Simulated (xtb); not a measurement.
xtb was given this input:
```
$ xtb mol.xyz --gfn 2 --chrg 1 --opt vtight --json

# file mol.xyz
4

S      0.20969898    -0.00850711     0.22127117
H      0.20439304     0.96679919    -0.75055671
H      0.16198369    -0.99977388    -0.75414052
H     -0.62345578    -0.01676500     1.27707746
```

Question: What does this run give for the total energy at the end of the optimisation, HOMO-LUMO gap?

Answer: 
```json
{
  "total_energy_at_the_end_of_the_optimisation": "-8.546774 Ry",
  "HOMO-LUMO gap": "7.77 eV"
}
```
